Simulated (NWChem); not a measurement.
System: InH5O; SMILES of its parts O.[InH3]

Output (shortened):

```
             Northwest Computational Chemistry Package (NWChem) 7.3.0
             --------------------------------------------------------

 CS  symmetry detected

                             Geometry "geometry" -> ""
                             -------------------------

 Output coordinates in angstroms (scale by  1.889725989 to convert to a.u.)

  No.       Tag          Charge          X              Y              Z
 ---- ---------------- ---------- -------------- -------------- --------------
    1 In                  49.0000    -0.00586582    -0.39730040     0.00000000
    2 H                    1.0000     0.90100280    -0.41416244     1.50532751
    3 H                    1.0000     0.90100280    -0.41416244    -1.50532751
    4 H                    1.0000    -1.71266724    -0.75270618     0.00000000
    5 O                    8.0000    -0.08608373     2.04852295     0.00000000
    6 H                    1.0000     0.44337832     2.33028347     0.77132142
    7 H                    1.0000     0.44337832     2.33028347    -0.77132142

 Effective nuclear repulsion energy (a.u.)     161.7716002971

      Symmetry information
      --------------------

 Group name             Cs
 Group number              2
 Group order               2
 No. of unique centers     5

                                 NWChem DFT Module
                                 -----------------

 Summary of "ao basis" -> "ao basis" (spherical)
 ------------------------------------------------------------------------------
       Tag                 Description            Shells   Functions and Types
 ---------------- ------------------------------  ------  ---------------------
 In                         def2-svp                10       26   4s4p2d
 H                          def2-svp                 3        5   2s1p
 O                          def2-svp                 6       14   3s2p1d

      Symmetry analysis of basis
      --------------------------

        a'         42
        a"         23

            General Information
            -------------------
          SCF calculation type: DFT
          Wavefunction type:  closed shell.
          No. of atoms     :     7
          No. of electrons :    34
           Alpha electrons :    17
            Beta electrons :    17
          Charge           :     0
          Spin multiplicity:     1
          Use of symmetry is: on ; symmetry adaption is: on
          Maximum number of iterations: 150
          AO basis - number of functions:    65
                     number of shells:    31
          Convergence on energy requested:  1.00D-06
          Convergence on density requested:  1.00D-05
          Convergence on gradient requested:  5.00D-04

              XC Information
              --------------
                         PBE0 Method XC Functional
                     Hartree-Fock (Exact) Exchange  0.250
          PerdewBurkeErnzerhof Exchange Functional  0.750
            Perdew 1991 LDA Correlation Functional  1.000 local
           PerdewBurkeErnz. Correlation Functional  1.000 non-local

             Grid Information
             ----------------
          Grid used for XC integration:  medium
          Radial quadrature: Mura-Knowles
          Angular quadrature: Lebedev.
          Tag              B.-S. Rad. Rad. Pts. Rad. Cut. Ang. Pts.
          ---              ---------- --------- --------- ---------
          In                  1.55      123          10.0       590
          H                   0.35       45          11.0       434
          O                   0.60       49           9.0       434
          Grid pruning is: on
          Number of quadrature shells:   307
          Spatial weights used:  Erf1

      Superposition of Atomic Density Guess
      -------------------------------------

 Sum of atomic energies:        -295.23785080

      Non-variational initial energy
      ------------------------------

 Total energy =    -266.655941
 1-e energy   =    -594.490623
 2-e energy   =     250.187770
 HOMO         =      -0.324186
 LUMO         =       0.003576

      Symmetry analysis of molecular orbitals - initial
      -------------------------------------------------

  Numbering of irreducible representations:

     1 a'          2 a"

  Orbital symmetries:

     1 a'          2 a'          3 a'          4 a"          5 a'
     6 a'          7 a"          8 a'          9 a'         10 a'
    11 a"         12 a"         13 a'         14 a'         15 a'
    16 a'         17 a"         18 a'         19 a'         20 a"
    21 a'         22 a'         23 a"         24 a'         25 a'
    26 a"         27 a'

     ---------------------------------------------
      Total Density - Mulliken Population Analysis
     ---------------------------------------------

    Atom       Charge   Shell Charges
 -----------   ------   -------------------------------------------------------
    1 In  21    20.44   2.60 -0.60  0.80  0.41  3.23  2.77  0.83  0.37  9.69  0.35
    2 H    1     1.23   0.68  0.54  0.01
    3 H    1     1.23   0.68  0.54  0.01
    4 H    1     1.22   0.68  0.53  0.01
    5 O    8     8.57   1.99  1.09  0.61  3.00  1.87  0.00
    6 H    1     0.66   0.52  0.08  0.06
    7 H    1     0.66   0.52  0.08  0.06

   convergence    iter        energy       DeltaE   RMS-Dens  Diis-err
 ---------------- ----- ----------------- --------- --------- ---------
 d= 0,ls=0.0,diis     1   -268.1414444549 -3.46D+02  1.07D-02  2.78D-01
 d= 0,ls=0.0,diis     2   -268.1534305609 -1.20D-02  4.36D-03  2.65D-01
 d= 0,ls=0.0,diis     3   -268.1762533159 -2.28D-02  9.93D-04  1.69D-02
 d= 0,ls=0.0,diis     4   -268.1778183557 -1.57D-03  1.52D-04  1.37D-04
 d= 0,ls=0.0,diis     5   -268.1778312112 -1.29D-05  4.18D-05  7.89D-06
 d= 0,ls=0.0,diis     6   -268.1778319709 -7.60D-07  1.04D-05  3.51D-07
 d= 0,ls=0.0,diis     7   -268.1778320136 -4.27D-08  1.47D-06  5.88D-09

         Total DFT energy =     -268.177832013636
      One electron energy =     -596.157541147650
           Coulomb energy =      277.344031164186
    Exchange-Corr. energy =      -27.011234670087
 Nuclear repulsion energy =       77.646912639915

 Numeric. integr. density =       34.000031209068

                  Occupations of the irreducible representations
                  ----------------------------------------------

                     irrep           alpha         beta
                     --------     --------     --------
                     a'               12.0         12.0
                     a"                5.0          5.0

                       DFT Final Molecular Orbital Analysis
                       ------------------------------------

 Vector   15  Occ=2.000000D+00  E=-3.697709D-01  Symmetry=a'
              MO Center= -1.0D-01,  7.6D-01, -5.1D-12, r^2= 3.5D+00
   Bfn.  Coefficient  Atom+Function         Bfn.  Coefficient  Atom+Function
  ----- ------------  ---------------      ----- ------------  ---------------
    46      0.435997  5 O  py                 3      0.396538  1 In s
    49      0.318975  5 O  py                 1     -0.246406  1 In s
    45     -0.201682  5 O  px                48     -0.160856  5 O  px
    37      0.153440  4 H  s                 27      0.127301  2 H  s
    32      0.127301  3 H  s                 21     -0.124297  1 In d  2

 Vector   16  Occ=2.000000D+00  E=-2.770605D-01  Symmetry=a"
              MO Center=  6.4D-01, -4.0D-01, -4.6D-11, r^2= 3.2D+00
   Bfn.  Coefficient  Atom+Function         Bfn.  Coefficient  Atom+Function
  ----- ------------  ---------------      ----- ------------  ---------------
    13      0.330877  1 In pz                27      0.305228  2 H  s
    32     -0.305228  3 H  s                 28      0.232862  2 H  s
    33     -0.232862  3 H  s                 20      0.157853  1 In d  1
    10     -0.114254  1 In pz                16      0.114464  1 In pz
     7     -0.106513  1 In pz                47     -0.036973  5 O  pz

 Vector   17  Occ=2.000000D+00  E=-2.759628D-01  Symmetry=a'
              MO Center= -5.6D-01, -5.4D-01,  5.1D-11, r^2= 3.2D+00
   Bfn.  Coefficient  Atom+Function         Bfn.  Coefficient  Atom+Function
  ----- ------------  ---------------      ----- ------------  ---------------
    37     -0.351422  4 H  s                 11      0.333440  1 In px
    38     -0.253653  4 H  s                 27      0.180621  2 H  s
    32      0.180621  3 H  s                 28      0.133365  2 H  s
    33      0.133365  3 H  s                 19     -0.132637  1 In d  0
     8     -0.114796  1 In px                14      0.112666  1 In px

 Vector   18  Occ=0.000000D+00  E=-2.499268D-02  Symmetry=a'
              MO Center=  1.6D-01,  1.8D-01,  3.3D-15, r^2= 6.3D+00
   Bfn.  Coefficient  Atom+Function         Bfn.  Coefficient  Atom+Function
  ----- ------------  ---------------      ----- ------------  ---------------
    15      0.650813  1 In py                44     -0.542184  5 O  s
    12      0.335186  1 In py                57      0.260351  6 H  s
    62      0.260351  7 H  s                 43     -0.167805  5 O  s
     9     -0.109749  1 In py                48     -0.108141  5 O  px
    45     -0.105742  5 O  px                 6     -0.101301  1 In py

 Vector   19  Occ=0.000000D+00  E= 4.372444D-02  Symmetry=a'
              MO Center=  4.2D-01,  4.8D-01, -6.8D-14, r^2= 6.9D+00
   Bfn.  Coefficient  Atom+Function         Bfn.  Coefficient  Atom+Function
  ----- ------------  ---------------      ----- ------------  ---------------
     4      0.808184  1 In s                 44     -0.639865  5 O  s
    57      0.605085  6 H  s                 62      0.605085  7 H  s
    28     -0.535572  2 H  s                 33     -0.535572  3 H  s
    15     -0.393984  1 In py                38     -0.365920  4 H  s
     3      0.226883  1 In s                 48     -0.222758  5 O  px

[...]
```

Level: PBE0/def2-SVP with def2 effective core potentials on In. The geometry was optimised at PBE-D3(BJ)/def2-SVP. def2 effective core potentials on In; no spin-orbit coupling.

Question: Reconstruct the input file.

Answer: One answer among several that fit: the input that was run:
```
start job
memory heap 200 mb stack 900 mb global 1100 mb
geometry units angstroms noautoz
  In    -0.042986    -0.387042     0.019150
  H      1.588242    -0.383629    -0.634897
  H     -0.227021    -0.413200     1.766767
  H     -1.400705    -0.752754    -1.011548
  O     -0.133153     2.058135    -0.019140
  H      0.751340     2.350513    -0.313834
  H     -0.179068     2.335648     0.916559
end
basis spherical
  In library def2-svp
  H library def2-svp
  O library def2-svp
end
ecp
  In library def2-ecp
end
dft
  xc pbe0
  iterations 150
  mulliken
end
task dft energy
```
